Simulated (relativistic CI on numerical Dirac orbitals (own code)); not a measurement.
Computed by Dirac-Coulomb-Breit CI, orbitals from a KLI potential per configuration, a model potential for QED, unscaled Slater integrals (own radial code, finite nucleus).

The strongest absorption lines from the ground level of an ion, among the configurations computed and to levels below about 781 eV (vacuum wavelength in Å, gf): 31.567 (9.6), 31.688 (2.5), 31.908 (3.2), 33.431 (7.4), 36.103 (0.36), 38.526 (0.37), 38.775 (0.91), 39.499 (0.38).

Question: Which ion is it?
A. Bi36+
B. Fr40+
C. Pa44+
D. Pa42+

Answer: C. Pa44+ has 47 electrons and the ground level 4s2 4p6 4d10 4f 2F°_5/2; the strongest line goes to 4s2 4p6 4d9 4f2 2F_5/2. The pattern of lines fixes the number of electrons, and along that sequence the line energies rise steadily with the charge (about as its square where n changes within one kind of shell, about linearly where n is kept but much faster in heavy ions where fine structure, which grows about as Z⁴, sets the gap, and irregularly where shells cross), which fixes Z. Configurations outside the model, such as inner-shell arrays, can give stronger lines. At this charge energies of transitions that change n are usually good to better than 1 %, and those within a shell (Δn = 0) to a few per cent.

LS names give the leading component of a level, which can be under half, so a name can repeat, a term be missing and a line seem to break the LS rules.

The run behind this took 1.1 s on one thread (processor not recorded).
